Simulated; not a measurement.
A nudged elastic band was laid between two geometries of BClH2O + H2S (8 atoms, charge 0, multiplicity 1).

These are results of an electronic-structure code, RKS B3LYP-D4/6-31G*, not measurements.

```yaml
movable_images: 7
climbing_image: yes
spring: 5.0 eV/Å²
optimiser: quadratic models (default)
start_path: through a guess of the saddle point
force_threshold: 0.03 eV/Å
iteration_limit: 48
end_points: relaxed
```

Initial state:

```xyz
8
Properties=species:S:1:pos:R:3
B -0.078 -0.639 -0.205
H 0.180 -1.207 0.808
O 0.848 -0.136 -1.045
H 1.743 -0.248 -0.690
Cl -1.783 -0.484 -0.684
S 0.031 2.391 1.300
H -0.735 2.444 0.191
H -1.039 2.338 2.121
```

Final state:

```xyz
8
Properties=species:S:1:pos:R:3
B 0.039 0.734 -0.578
H -0.399 -0.626 2.611
O 1.251 0.140 -0.595
H 1.224 -0.774 -0.918
Cl -1.421 -0.148 -1.120
S -0.030 2.452 0.016
H -1.358 2.617 -0.137
H -0.141 0.064 2.517
```

Q: What changes between the two ends?

A: Bonds broken: B1–H2, S6–H8. Bonds formed: B1–S6, H2–H8. BClH2O + H2S becomes BClH2OS + H2.

Q: Give the energies along the band, and the barrier.

A: The run converged. The highest image is number 5 of 0 to 8, 1.65 eV above the first end and 2.03 eV above the last; the last end lies 0.39 eV below the first. Neighbouring images differ by up to 1.5 eV, so the band resolves the path poorly. A vibrational analysis at the climbing image gives one clearly imaginary mode, 1120i cm⁻¹: a first-order saddle point. The orbitals stay closed-shell, which can raise the energy where a bond breaks towards radicals; this wasn't checked here.

```csv
image,path coordinate (Å),energy (eV),B1–H2 (Å),S6–H8 (Å),B1–S6 (Å)
0,0.00,0.00,1.19,1.35,3.38
1,0.71,0.01,1.19,1.35,3.38
2,1.43,0.03,1.19,1.35,3.36
3,2.14,0.20,1.20,1.35,3.02
4,2.85,0.86,1.21,1.36,2.50
5,3.57,1.65,1.32,1.63,2.07
6,4.40,0.18,2.11,2.33,1.85
7,5.24,-0.33,2.81,2.94,1.82
8,6.08,-0.39,3.49,3.46,1.82
```

Q: What is the geometry of the highest image?

A: 
```xyz
8
Properties=species:S:1:pos:R:3
B -0.042 0.263 0.036
H -0.196 -0.211 1.257
O 1.224 0.038 -0.469
H 1.362 -0.899 -0.672
Cl -1.557 -0.266 -0.836
S -0.061 2.269 0.547
H -1.405 2.399 0.564
H -0.159 0.865 1.368
```

The run took 7.2 min on 1 thread of Intel(R) Xeon(R) Platinum 8488C (Sapphire Rapids), with other jobs on the host, peak memory 0.19 GiB.
